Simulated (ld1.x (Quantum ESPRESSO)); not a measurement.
**Np (Z = 93) PAW: all-electron and pseudo phase curves**

neptunium, PAW, made with ld1.x (Quantum ESPRESSO) 7.5 (LDA (PZ), fully relativistic). Core [Xe] 4f14 5d10 6s2, reference 5f4 6p6 6d1 7s0 7p0 (charge +2). Waves: 7s (bound, empty): rcut 2.85, rcutus 3.10 bohr; 7s channel at -0.8 Ry: rcut 2.85, rcutus 3.10 bohr; 6p (bound): rcut 2.25, rcutus 2.70 bohr; 7p (bound, empty): rcut 2.25, rcutus 2.70 bohr; 6d (bound): rcut 2.30, rcutus 2.65 bohr; 6d channel at -0.6 Ry: rcut 2.30, rcutus 2.65 bohr; 5f (bound): rcut 1.30, rcutus 1.70 bohr; 5f channel at 3 Ry: rcut 1.30, rcutus 1.70 bohr. Local part: all-electron potential smoothed inside 2.95 bohr (lloc = -1). Core correction: Bessel-smoothed model core inside 1.35 bohr. Augmentation charge: BESSEL, radius 1.05 bohr.

Open shells are filled in proportion to 2j + 1 (rel_dist='average').

The phase is arctan(r·u′/u) with u = r·R(r), unwrapped; energies in Ry, scanned from -5 to 5 Ry. A pole is an energy at which the radial function vanishes at the test radius. The pseudo phase is shifted by a multiple of π to meet the all-electron one at the reference energy, and phase errors are pseudo minus all-electron; the curves can meet again beyond the range given. Levels narrower than the energy grid can be missing from the lists of poles.

Q: For each channel, where are the poles, and over which energies does the pseudopotential scatter like the atom?

A:

```
channel  radius (bohr)  reference energy (Ry)  poles, all-electron      poles, pseudo  unbroken range about the reference energy with phases within 0.05 rad  phase error 1 Ry above the reference energy (rad)
      s           3.36                  -1.13          -4.63, 0.45         0.44, 3.81                                                            -1.9 to 1.9                                             -0.000
   p1/2           3.36                  -0.84          -3.24, 1.34  -3.24, 1.10, 4.78                                                              below 1.5                                             -0.012
   p3/2           3.36                  -0.73          -2.45, 2.10        -2.45, 1.16                                                             below -0.2                                             -0.079
   d3/2           3.36                  -1.10          -0.57, 4.01        -0.57, 4.04                                                        the whole range                                             -0.000
   d5/2           3.36                  -1.05          -0.45, 4.21        -0.45, 4.11                                                        the whole range                                             -0.000
   f5/2           3.36                  -1.33          -1.28, 2.03        -1.28, 2.04                                                              below 0.1                                             +0.011
   f7/2           3.36                  -1.26          -1.21, 2.08        -1.21, 2.09                                                              below 4.3                                             +0.004
```

The ghost test of this file was not conclusive.

Phases in the p3/2 channel:

| E (Ry) | all-electron | pseudo |
| --- | --- | --- |
| -5.00 | 1.408 | 1.407 |
| -4.74 | 1.401 | 1.400 |
| -4.48 | 1.392 | 1.391 |
| -4.22 | 1.382 | 1.381 |
| -3.96 | 1.369 | 1.368 |
| -3.70 | 1.352 | 1.351 |
| -3.44 | 1.328 | 1.326 |
| -3.18 | 1.285 | 1.283 |
| -2.92 | 1.173 | 1.169 |
| -2.66 | -0.478 | -0.483 |
| -2.40 | -1.617 | -1.618 |
| -2.14 | -1.723 | -1.725 |
| -1.88 | -1.778 | -1.780 |
| -1.62 | -1.826 | -1.828 |
| -1.36 | -1.881 | -1.883 |
| -1.10 | -1.955 | -1.956 |
| -0.84 | -2.071 | -2.071 |
| -0.58 | -2.284 | -2.285 |
| -0.32 | -2.750 | -2.769 |
| -0.06 | -3.546 | -3.619 |
| 0.20 | -4.099 | -4.178 |
| 0.46 | -4.350 | -4.428 |
| 0.72 | -4.479 | -4.563 |
| 0.98 | -4.557 | -4.657 |
| 1.24 | -4.610 | -4.740 |
| 1.50 | -4.649 | -4.838 |
| 1.76 | -4.679 | -5.011 |
| 2.02 | -4.705 | -5.559 |
| 2.28 | -4.728 | -6.994 |
| 2.54 | -4.750 | -7.462 |
| 2.80 | -4.771 | -7.607 |
| 3.06 | -4.793 | -7.678 |
| 3.32 | -4.816 | -7.722 |
| 3.58 | -4.844 | -7.752 |
| 3.84 | -4.879 | -7.774 |
| 4.10 | -4.925 | -7.792 |
| 4.36 | -4.993 | -7.807 |
| 4.62 | -5.108 | -7.819 |
| 4.88 | -5.346 | -7.830 |

Run time: the run behind this took 2.2 s of wall time on one thread (processor not recorded).
